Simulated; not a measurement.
The gradient vanishes at this geometry of CH4B2 (point group C1).

```xyz
7

B      0.8441    -0.0885    -0.0675
B      1.8136     1.3175     0.3761
C     -0.7071    -0.0494     0.0246
H      1.3815    -1.0960    -0.4696
H     -0.9873     0.1984    -1.0265
H     -1.1945    -1.0140     0.2273
H     -1.1458     0.7442     0.6460
```
Charge 0, spin multiplicity 1.

Question: Minimum or saddle, according to PBE/def2-TZVP, restricted?

Answer: Minimum. Modes (cm⁻¹): 84, 156, 312, 503, 686, 755, 994, 1100, 1238, 1352, 1414, 2504, 2881, 2998, 3051. Another start of this set ends 95.4 kcal/mol lower at this level (bonds 1 B–B, 2 B–C, 4 B–H, 1 C–H; C2v).
